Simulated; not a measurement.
`[SiH3]C1=NC1` → `C1=C[SiH2]N1`  (isomerisation)

Calculated with an electronic-structure code (gas phase, PBE0-D4/def2-TZVP geometries, no zero-point term in ΔE). CCSD(T)/CBS is the MP2 limit (def2-TZVPP, def2-QZVPP) plus CCSD(T) − MP2 in def2-TZVPP, frozen cores.

| species | CCSD(T)/CBS(def2) energy (Eh) |
| --- | --- |
| `[SiH3]C1=NC1` | -422.80550 |
| `C1=C[SiH2]N1` | -422.85791 |

(1) Work out ΔE.

(2) What do rigid-rotor, harmonic-oscillator terms from PBE0-D4/def2-TZVP frequencies (298.15 K, 1 bar) make of the CCSD(T)/CBS value? (Estimate.)

Largest T1 diagnostic among the species: 0.013.

## Answers

(1) ΔE = (-422.85791) − (-422.80550) = -0.05241 Eh = -137.6 kJ/mol.

(2) Computed: ΔZPE = +10.4 kJ/mol, ΔH = -129.7 kJ/mol, ΔS = -22 J/(mol·K), ΔG = -123.1 kJ/mol.

At CCSD(T), def2-SVP lies +35.1 kJ/mol from the extrapolated value and def2-TZVPP +8.4 kJ/mol. From BLYP to BHLYP (50 % exact exchange), in def2-TZVPP and without D4, ΔE moves by −21.7 kJ/mol. Leaving LDA and LC-ωPBE aside and taking each functional with its dispersion term where it has one, the values, not all of them listed here, spread over 23.1 kJ/mol, from r2SCAN0-D4 to BLYP-D4. LDA lies −30.2 kJ/mol from PBE without D4.

Wall times of runs on species here (9 atoms): BLYP-D4/def2-TZVPP single point (2 runs), 1.2 to 4.1 s each; PBE0-D4/def2-TZVP vibrational analysis (2 runs), 68 s to 3.4 min each. They ran on 2 threads of Arm Neoverse N1 or Intel Xeon 6975P-C. The hosts were shared with other jobs. The program was a development build.
